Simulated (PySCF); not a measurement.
Stepwise substitution at one centre (In SiH3-N(CH3)2). All species are isolated molecules in the gas phase. One relaxed conformer stands for each flexible species; it need not be the lowest. Strings in code marks are SMILES.

Level of theory: PBE-D3(BJ)/def2-TZVP // B3LYP-D3(BJ)/def2-SVP (PySCF). All candidates: neutral, multiplicity 1. Excitations are Tamm–Dancoff values on a coarser integration grid. The basis has no diffuse functions, so Rydberg states are missing or too high.

```yaml
HOMO–LUMO gap: 2.49 eV
S1 excitation (TDA): 3.38 eV
T1 excitation (TDA): 2.17 eV
```

### Question
Identify which member has these values.
A. `C[N](C)[In]([N](C)C)[N](C)C`
B. `[SiH3][In]([SiH3])[SiH3]`
C. `C[N](C)[In]([SiH3])[SiH3]` (C–N–In–Si torsion 1°)
D. `C[N](C)[In]([SiH3])[N](C)C` (C–N–In–Si torsion 13°, Si–In–N–C torsion -166°)

### Answer
C, `C[N](C)[In]([SiH3])[SiH3]` (C–N–In–Si torsion 1°). The others give `C[N](C)[In]([N](C)C)[N](C)C`: 2.64 eV, 2.89 eV, 2.46 eV; `C[N](C)[In]([SiH3])[N](C)C` (C–N–In–Si torsion 13°, Si–In–N–C torsion -166°): 2.67 eV, 3.10 eV, 2.49 eV; `[SiH3][In]([SiH3])[SiH3]`: 2.86 eV, 3.06 eV, 2.63 eV
